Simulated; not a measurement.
The bohrium ion Bh4+, configuration [Xe] 4f14 5d10 5f14 6s1 6p6 6d3 6f1 (not the ground configuration).

All-electron calculation, scalar-relativistic Kohn-Sham, BLYP, spin-unpolarised, spherical densities, finite nucleus; Fermi nuclear charge, rms radius 5.97 fm (estimated from 0.836 A^(1/3) + 0.57 fm). Program: a radial shooting solver on a logarithmic mesh with Libxc functionals.

Energy parts (eV):
part                       energy
total                 -1128549.65
kinetic                1439354.53
electron-nucleus      -2953710.63
Hartree                 402806.24
exchange-correlation    -16999.79

Orbitals (lengths in bohr, moments of r in powers of bohr; <r^-3> diverges for s and p1/2):
orbital  occ.  eigenvalue (eV)  <r^-3>
1s          2        -169929.9       -
2s          2        -33872.50       -
2p          6        -26266.48   93260
3s          2        -8992.837       -
3p          6        -6948.201   24060
3d         10        -5581.299    2257
4s          2        -2532.650       -
4p          6        -1869.564    6833
4d         10        -1348.800   600.6
4f         14        -846.7390   140.4
5s          2        -660.1009       -
5p          6        -442.5876    1876
5d         10        -257.5262   142.5
6s          1        -147.8992       -
6p          6         -92.1783   349.1
5f         14         -87.4784   22.01
6d          3         -47.4618   17.23
7s          0         -44.6383       -
7p          0         -31.7813   67.29
6f          1         -19.8558  0.9935

The highest occupied level is 6f at -19.856 eV. The configuration is held as typed, so some empty levels lie below it. The density falls to 0.001 e/bohr^3 at r = 4.15 bohr.

Run on one thread of a shared host, so times are rough (Arm Neoverse V2): 0.19 s of CPU time, 0.19 s wall, 15 iterations on 2266 mesh points.
